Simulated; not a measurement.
`OB(Br)Br` + `F[SiH2]C[SiH3]` → `BrBBr` + `O[SiH](F)C[SiH3]`  (redistribution)

Calculated with an electronic-structure code (gas phase, PBE0-D4/def2-TZVP geometries, no zero-point term in ΔE). CBS: MP2 limit from def2 TZ/QZ plus the TZ coupled-cluster correction, frozen cores. DFT in def2-TZVPP. B3LYP here is the variant with VWN-RPA as its local correlation; programs differ in this. For Br outer-core shells are correlated without core-valence functions, which leaves a few kJ/mol of doubt a bond. Scalar relativity is left out up to krypton. Each species was taken in one conformer, which may not be the lowest.

`OB(Br)Br`:

Z-matrix (Å, degrees):
```
B
O 1 1.337
Br 1 1.925 2 121.2
Br 1 1.907 2 118.7 3 180.0
H 2 0.963 1 113.7 3 -0.0
```

`F[SiH2]C[SiH3]`:

Cartesian coordinates in Å:
```
F -2.037 -0.407 1.048
Si -1.165 0.874 0.635
C 0.590 0.353 0.348
Si 0.819 -1.067 -0.858
H -1.756 1.436 -0.605
H -1.280 1.855 1.743
H 1.131 1.225 -0.039
H 1.054 0.088 1.304
H 0.266 -2.323 -0.292
H 0.117 -0.765 -2.134
H 2.263 -1.270 -1.150
```

`BrBBr`:

Z-matrix (Å, degrees):
```
B
Br 1 1.891
Br 1 1.891 2 121.4
H 1 1.186 2 119.3 3 180.0
```

`O[SiH](F)C[SiH3]`:

Z-matrix (Å, degrees):
```
Si
F 1 1.601
C 1 1.851 2 107.0
O 1 1.633 2 109.6 3 -123.6
H 1 1.476 2 108.0 3 122.1
Si 3 1.878 1 115.4 2 57.8
H 3 1.096 1 107.9 2 179.4
H 3 1.096 1 109.4 2 -64.5
H 4 0.958 1 119.2 2 67.4
H 6 1.487 3 110.1 1 52.3
H 6 1.485 3 110.4 1 -67.8
H 6 1.487 3 110.3 1 171.9
```

| level | ΔE (kcal/mol) |
| --- | --- |
| PBE-D4 | 5.0 |
| r2SCAN-D4 | 3.9 |
| B3LYP-D4 | 4.0 |
| ωB97M-V | 3.9 |
| B3LYP | 3.8 |
| MP2/def2-TZVPP | 3.1 |
| MP2/def2-QZVPP | 2.8 |
| HF/CBS(def2) | 2.5 |

(1) What does CCSD(T)/CBS give? (Best estimate.)

Largest T1 diagnostic among the species: 0.011.

## Answers

(1) Computed: +2.6 kcal/mol. The listed levels differ from it by 2.4, 1.3, 1.4, 1.3, 1.2, 0.5, 0.2, -0.1 kcal/mol.

CCSD(T)/CBS has its own doubt, a few kJ/mol and more with outer-core shells, so smaller differences from it don't rank the levels.

Wall-clock times of runs on species here (4 to 12 atoms): PBE-D4/def2-TZVPP single point (4 runs), 1 to 4.1 s each; B3LYP-D4/def2-TZVPP single point (4 runs), 1.6 to 9 s each; B97M-V/def2-TZVPP single point (2 runs), 3.9 to 6 s each; wB97M-V/def2-TZVPP single point (4 runs), 5 to 21 s each; PBE0-D4/def2-TZVP relaxation (4 runs), 8 to 72 s each; CCSD(T)/def2-TZVPP single point (4 runs), 17 s to 4.8 min each. They ran on 2 to 4 threads of Arm Neoverse V1 or Arm Neoverse V2 (where recorded). Some hosts were shared with other jobs. The program was a development build.
